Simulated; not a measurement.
All-electron atom: Sg2+ in [Rn] 5f14 6d3 7s1.

Calculated with a radial shooting solver on a logarithmic mesh with Libxc functionals: Dirac Kohn-Sham, PBEsol, spin-unpolarised, spherical densities, point nucleus; open shells fill j = l - 1/2 first.

Energy parts (hartree):
total: -40817.9867
kinetic: 55829.0042
electron-nucleus: -110773.4671
Hartree: 14746.8288
exchange-correlation: -620.3525

Orbitals (lengths in bohr, moments of r in powers of bohr; <r^-3> diverges for s and p1/2):
orbital  occ.  eigenvalue (hartree)  <r^-3>      <r>   <1/r>      <r^2>
1s1/2       2             -6096.948       -  0.01082   165.7  0.0001688
2s1/2       2             -1206.967       -  0.04452   43.43   0.002428
2p1/2       2             -1167.599       -  0.03520   43.13   0.001611
2p3/2       4             -873.8881   59860  0.04758   26.91   0.002765
3s1/2       2             -318.3501       -   0.1172   15.37    0.01592
3p1/2       2             -300.7581       -   0.1092   15.20    0.01409
3p3/2       4             -230.6107   15840   0.1313   10.88    0.02009
3d3/2       4             -204.9665    2858   0.1122   10.78    0.01480
3d5/2       6             -192.2276    1994   0.1184   10.07    0.01634
4s1/2       2             -88.24098       -   0.2522   6.553    0.07203
4p1/2       2             -80.06392       -   0.2487   6.416    0.07068
4p3/2       4             -60.52652    4512   0.2899   4.941    0.09551
4d3/2       4             -48.27485   788.0   0.2821   4.773    0.09169
4d5/2       6             -44.95876   531.5   0.2934   4.520    0.09896
4f5/2       6             -28.82339   141.6   0.2738   4.297    0.08681
4f7/2       8             -27.87177   129.6   0.2792   4.202    0.09007
5s1/2       2             -21.88047       -   0.5053   3.000     0.2858
5p1/2       2             -18.40573       -   0.5177   2.877     0.3014
5p3/2       4             -13.06825    1223   0.6019   2.305     0.4069
5d3/2       4              -8.14929   187.9   0.6471   2.092     0.4753
5d5/2       6              -7.37741   123.9   0.6742   1.987     0.5159
5f5/2       6              -1.78412   21.15   0.8529   1.541     0.8626
5f7/2       8              -1.64813   18.84   0.8769   1.497     0.9138
6s1/2       2              -3.96667       -    1.081   1.274      1.303
6p1/2       2              -2.85086       -    1.181   1.149      1.564
6p3/2       4              -1.92105   196.7    1.437  0.9036      2.319
6d3/2       3              -0.76451   15.96    2.005  0.6363      4.626
6d5/2       0              -0.70163   9.853    2.129  0.5955      5.218
7s1/2       1              -0.79368       -    2.665  0.4769      7.921

The highest occupied level is 6d3/2 at -20.803 eV. The density falls to 0.001 e/bohr^3 at r = 4.05 bohr. Summed over all electrons, <r^2> = 60.28 bohr^2, which gives a Langevin (diamagnetic) susceptibility term of -47.7 x 10^-6 cm^3/mol.

Cost: the run behind this took 0.22 s of wall time on one thread (processor not recorded).
